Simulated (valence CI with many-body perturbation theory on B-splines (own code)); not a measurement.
Results of a calculation; reference values are marked as such.
## Cf LXXXV: what each term of the Hamiltonian does

Method: configuration interaction combined with many-body perturbation theory (CI+MBPT): four valence electrons over a frozen Dirac-Fock core [Ne], radial functions for each j: 11 s, 11 p, 9 d, 7 f, 5 g, 2 h, 1 i, with the one-electron correlation potential Σ1, the two-electron term Σ2, the three-electron term Σ3, Breit, model QED; selected CI, second order for the rest (own B-spline code, finite nucleus).

The last digits are not significant, and no measured levels were compared; by estimate large intervals hold to a few tenths of a per cent, small ones and those within an open d or f shell to about a per cent.

Each rung adds one term. CI alone is the Dirac-Coulomb CI over the frozen core; QED comes last and gives the full result, which names the levels. Energies are above (3s^2 3p1/2^2) J=0 on the same rung, in × 10³ cm⁻¹.

Levels are named by their leading jj configuration (3d3/2^4 stands for four electrons in 3d with j = 3/2), which in mixed levels can hold well under half, so a name can repeat and another be missing. Letters in brackets count levels of one name in rising energy.

| Level | CI alone | Σ1 | Σ2 | Σ3 | Breit | QED | Full |
| --- | --- | --- | --- | --- | --- | --- | --- |
| (3s^2 3p1/2 3p3/2) J=1 | 11659 | +3.65 | +2.59 | +0.02 | -133.60 | +3.37 | 11535 |
| (3s^2 3p1/2 3p3/2) J=2 | 11767 | +3.65 | +2.25 | -0.15 | -143.86 | +3.28 | 11632 |
| (3s 3p1/2^2 3p3/2) J=2 | 13881 | +0.55 | +1.39 | +0.59 | -46.61 | -94.03 | 13743 |
| (3s 3p1/2^2 3p3/2) J=1 | 14139 | +0.61 | -0.30 | +0.09 | -66.56 | -73.89 | 13999 |
| (3s^2 3p1/2 3d3/2) J=2 | 14246 | +0.83 | +0.15 | -0.87 | -149.49 | -25.85 | 14071 |
| (3s^2 3p1/2 3d3/2) J=1 | 14838 | +0.76 | -6.79 | -1.70 | -109.52 | -46.75 | 14674 |
| (3s 3p1/2^2 3d3/2) J=1 | 16504 | -2.29 | -1.59 | -0.63 | -38.91 | -123.67 | 16336 |
| (3s 3p1/2^2 3d3/2) J=2 | 16604 | -2.28 | -1.91 | -0.90 | -47.13 | -123.62 | 16428 |
| (3s^2 3p1/2 3d5/2) J=2 | 16905 | +3.42 | -2.36 | -1.55 | -187.73 | -19.02 | 16698 |
| (3s^2 3p1/2 3d5/2) J=3 | 16950 | +3.44 | -1.49 | -1.68 | -205.03 | -18.38 | 16727 |
| (3s 3p1/2^2 3d5/2) J=3 | 19135 | +0.31 | -3.47 | -1.22 | -101.04 | -118.16 | 18911 |
| (3s 3p1/2^2 3d5/2) J=2 | 19297 | +0.30 | -3.71 | -1.74 | -93.53 | -118.32 | 19080 |
| (3s^2 3p3/2^2) J=2 | 23514 | +7.27 | +4.78 | -0.23 | -266.80 | +5.61 | 23264 |
| (3s^2 3p3/2^2) J=0 | 23736 | +7.27 | +4.28 | -0.45 | -254.55 | +5.48 | 23498 |
| (3s 3p1/2 3p3/2^2) J=2 [a] | 25391 | +4.18 | +5.54 | +0.58 | -176.51 | -88.86 | 25136 |
| (3s 3p1/2 3p3/2^2) J=3 | 25643 | +4.20 | +3.98 | +0.36 | -195.68 | -89.40 | 25366 |
| (3s 3p1/2 3p3/2^2) J=0 | 25704 | +4.22 | +5.00 | +0.26 | -180.72 | -76.65 | 25456 |
| (3s 3p1/2 3p3/2^2) J=2 [b] | 25874 | +4.28 | +2.26 | -0.02 | -217.94 | -63.48 | 25599 |
| (3s 3p1/2 3p3/2^2) J=1 [a] | 25902 | +4.24 | +2.34 | -0.02 | -202.62 | -70.03 | 25636 |

The middle columns are the shifts that each term adds.

Question: How does the ionisation energy move along the ladder, and which term matters most?

Answer: CI alone 13481, + Σ1 13483, + Σ2 13483, + Σ3 13483, + Breit 13453, + QED 13450 eV. The largest step is Breit, -30 eV. NIST lists 13450 ± 200 eV (theoretical).

The calculation behind this took 3.1 min of wall time on one thread of Intel Xeon 6975P-C (Granite Rapids). The host was shared, so the time is rough.
